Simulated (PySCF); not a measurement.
## A series of derivatives of C#[C][GeH3]

Parent skeleton `[CH:1]#[C:2][GeH3:3]`; one hydrogen on atom 3 is replaced by X. Hydrogens on one atom are averaged.

PySCF calculation with coordinates at the PBE0-D3(BJ)/def2-SVP level and NMR shieldings at PBE0/pcSseg-1/GIAO; one averaged value for each set of equivalent atoms, in vacuum, relativity neglected, one conformer.

References, each an isolated molecule treated in the same way: TMS for $^{13}$C (184.41 ppm), $^{1}$H (31.27 ppm); $^{73}$Ge (1330.28 ppm) against GeMe4.

Parent (X = H): C1 104.0, C2 81.7, Ge3 -276.5, H(C1) 2.13, H(Ge3) 4.25 ppm. Effects are Δδ = δ(X) − δ(H), positive for deshielding.

Known members:
| X | C1 | C2 | Ge3 | H(C1) | H(Ge3) |
| --- | --- | --- | --- | --- | --- |
| CH2F | +0.9 | +0.6 | +70.9 | +0.05 | +0.24 |
| N=CH2 | +3.2 | -0.3 | +150.2 | +0.30 | +0.87 |
| CN | +2.6 | -4.0 | +30.1 | +0.27 | +0.49 |

Four more derivatives gave (Δδ, ppm):
```json
{"compound": "1", "C1": "+0.8", "C2": "-0.9", "Ge3": "-7.8", "H(C1)": "+0.01", "H(Ge3)": "+0.16"}
{"compound": "2", "C1": "-3.4", "C2": "+7.9", "Ge3": "+147.8", "H(C1)": "+0.05", "H(Ge3)": "+0.46"}
{"compound": "3", "C1": "+0.4", "C2": "+5.2", "Ge3": "+68.5", "H(C1)": "+0.21", "H(Ge3)": "+0.25"}
{"compound": "4", "C1": "+0.7", "C2": "+0.8", "Ge3": "+15.1", "H(C1)": "+0.24", "H(Ge3)": "+0.09"}
```

Q: Their substituents are BH2, CHO, NH2, PH2. Which is which?

A: 1: X = BH2 ([BH2][GeH2][C]#C); 2: X = NH2 (C#[C][GeH2][NH2]); 3: X = PH2 (C#[C][GeH2][PH2]); 4: X = CHO (C#[C][GeH2][CH]=O).

Run times: 8 timed runs behind this (PBE0/pcSseg-1 NMR shielding; inputs of 7 to 10 atoms) took 5.6 to 22 s of wall time each (median 15 s), on one thread of Arm Neoverse N1 or Arm Neoverse V1 (where recorded). Some hosts were shared with other jobs.
